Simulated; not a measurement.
A rate constant, worked out

An elementary step of AlN₂H₄Cl, closed shell (AlN₂H₄Cl ([NH2][Al]([NH2])[Cl]) → AlNHCl ([NH][Al][Cl]) + NH₃ (still joined by a long Al–N bond); Al–N, N–H broken or loosened, N–H formed or tightened). The start structure is the reactant molecule, and the electronic barrier above it is 2.615 eV by CCSD(T) at an estimated basis limit (MP2 extrapolated from triple and quadruple zeta, plus CCSD(T) − MP2 in triple zeta). Basis: def2-TZVPP and def2-QZVPP; cores frozen in the correlated methods. Extrapolation: Hartree–Fock as exp(−7.88 √X), correlation as X^−2.97. Harmonic wavenumbers at PBE0-D4/def2-TZVP, in cm⁻¹:

Start: 168, 186, 245, 246, 332, 350, 376, 479, 622, 692, 806, 910, 1561, 1570, 3621, 3622, 3712, 3712.

Saddle: 1131i, 175, 176, 383, 389, 501, 569, 653, 718, 797, 856, 1013, 1477, 1559, 1936, 3554, 3639, 3691.

Work out the transition-state-theory rate constant at 800 K from these numbers alone (harmonic vibrations; rotation, path degeneracy and anharmonicity left out), and the Wigner tunnelling factor. Use 1 cm⁻¹ = 1.2398 × 10⁻⁴ eV and k_B = 8.617 × 10⁻⁵ eV/K.

Zero-point energies, half the sums: start 23210/2 cm⁻¹ = 1.4388 eV; saddle, real modes only, 22086/2 cm⁻¹ = 1.3692 eV.
Barrier with zero-point energy: 2.615 + 1.3692 − 1.4388 = 2.5454 eV.
k_BT = 0.06894 eV, so the barrier is 36.92 k_BT.
Vibrational partition functions from the zero-point level, ln q = −Σ ln(1 − exp(−hν/k_BT)): start 8.830, saddle 6.517.
k = (k_BT/h) exp(ln q‡ − ln q) exp(−E0/k_BT), with log₁₀(k_BT/h in s⁻¹) = 13.22: log₁₀ k = 13.22 + (-2.313 − 36.92)/2.3026 = -3.82, so k ≈ 2 × 10^(-4) s⁻¹.
Wigner factor: 1 + (hν‡/k_BT)²/24 = 1 + (2.03)²/24 = 1.17. A change of 1 kcal/mol (0.043 eV) in the barrier would change k by a factor of 1.9 at this temperature.

T1 diagnostic: at most 0.018.

Labels in which every atom is bracketed show which atoms are joined, not bond orders.

For scale, one of the runs: CCSD(T)/def2-TZVPP, 202 basis functions, launched by `dft run in.yaml --threads 4 --pin off --events-out ev --progress --plain --max-ram 9574MiB`. Hardware: 4 CPU threads of an Arm Neoverse V1, shared host. Wall time 39 s; peak host memory 2.4 GiB.
